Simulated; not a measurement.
PBE against CCSD(T) for HP. Each level is taken at its own relaxed geometries (where no basis is named, def2-TZVP; correlated levels with the program's default frozen cores; DFT functionals carry a dispersion term only where D3 is named).

The structure compared is the lowest at CCSD(T) among those that both levels reach and that pass the checks made (modes over 15 cm⁻¹, clear bonding, no singlet with degenerate open orbitals and, where defined, T1 under 0.022 for singlets or 0.03 for open shells and <S²> within 0.1 of the pure value). Its geometry at PBE:

```xyz
2

P      0.7197    -0.0141     0.0269
H     -0.7197     0.0141    -0.0269
```
Charge 0, spin multiplicity 3.

```json
[
 {"quantity": "mean P–H bond of the triplet (Å)", "PBE": "1.441", "r2SCAN": "1.427", "B3LYP (VWN5)": "1.429", "PBE0": "1.428", "CCSD(T)": "…"},
 {"quantity": "highest mode of the triplet (cm⁻¹)", "PBE": "2288", "r2SCAN": "2364", "B3LYP (VWN5)": "2340", "PBE0": "2374", "CCSD(T)": "…"}
]
```

**Question.** Estimate the withheld CCSD(T) values from the levels shown.

**Answer.** 
- mean P–H bond of the triplet (Å), CCSD(T): 1.428
- highest mode of the triplet (cm⁻¹), CCSD(T): 2362

PBE − CCSD(T): mean P–H bond of the triplet (Å) +0.013; highest mode of the triplet (cm⁻¹) -74.

Open shells are unrestricted. CCSD(T) started from a stationary point reached with PBE0/def2-TZVP. Multiplicity 1 is left out (<S²> = 1.038 for the reference determinant at CCSD(T)). Multiplicity 5 is left out (a loose contact at CCSD(T)). The multiplicity alone is fixed; the levels may sit in different spatial states. 

CCSD(T) is a level with limits of its own, so these are differences from it and not errors. Differences are taken before rounding.
Like structures have the same bonds, angles within 12° and torsions within 30°; open shells and d-metal species must also agree within 0.045 Å and 12 % in the top mode, and such a diatomic may not be both longer by over 0.015 Å and stiffer by over 3 % at one level, to screen out the grossest mismatches of electronic state.
Bonds are judged by distance (1.2 times the sum of covalent radii, 1.32 for bridging hydrogen, 1.5 where pieces are held stiffly; atoms across a flat four-ring of two O, N, S or halogen bridges, and doubly bridged s-block atoms, are not joined).
